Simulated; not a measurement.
Es49+, configuration [Kr] 4d10 4f4.

Calculated with a radial shooting solver on a logarithmic mesh with Libxc functionals: Dirac Kohn-Sham, relativistic LDA (MacDonald-Vosko exchange, VWN5 correlation), spin-unpolarised, spherical densities, finite nucleus; open shells fill j = l - 1/2 first; Fermi nuclear charge, rms radius 5.85 fm (estimated from 0.836 A^(1/3) + 0.57 fm).

Energy parts (hartree):
| part | energy |
|---|---|
| total | -32279.5396 |
| kinetic | 41422.0795 |
| electron-nucleus | -80661.5435 |
| Hartree | 7308.3258 |
| exchange-correlation | -348.4015 |

Orbitals (lengths in bohr, moments of r in powers of bohr; r(max) is where P^2 peaks):
orbital,occ.,eigenvalue (hartree),r(max),small-component weight
1s1/2,2,-5134.837,0.007115,1.50e-01
2s1/2,2,-1054.822,0.04349,3.60e-02
2p1/2,2,-1024.118,0.03032,3.62e-02
2p3/2,4,-823.5965,0.04016,2.97e-02
3s1/2,2,-333.1339,0.1229,1.26e-02
3p1/2,2,-318.9772,0.1131,1.26e-02
3p3/2,4,-271.2432,0.1323,1.07e-02
3d3/2,4,-249.1792,0.1010,1.06e-02
3d5/2,6,-239.8418,0.1059,1.01e-02
4s1/2,2,-141.7589,0.2661,5.22e-03
4p1/2,2,-135.2548,0.2604,5.14e-03
4p3/2,4,-120.5807,0.2931,4.46e-03
4d3/2,4,-110.4812,0.2769,4.29e-03
4d5/2,6,-107.6653,0.2855,4.13e-03
4f5/2,4,-95.17692,0.2308,3.82e-03
4f7/2,0,-94.31021,0.2342,3.76e-03
5s1/2,0,-77.25882,0.4931,2.58e-03
5p1/2,0,-74.17079,0.4945,2.52e-03
5p3/2,0,-68.28299,0.5413,2.29e-03

The highest occupied level is 4f5/2 at -2589.9 eV. The density falls to 0.001 e/bohr^3 at r = 0.86 bohr. The electron density at the nucleus is 1.096e+07 e/bohr^3. Summed over all electrons, <r^2> = 2.430 bohr^2, which gives a Langevin (diamagnetic) susceptibility term of -1.92 x 10^-6 cm^3/mol.

Run time: the run behind this took 0.13 s on one thread (processor not recorded).
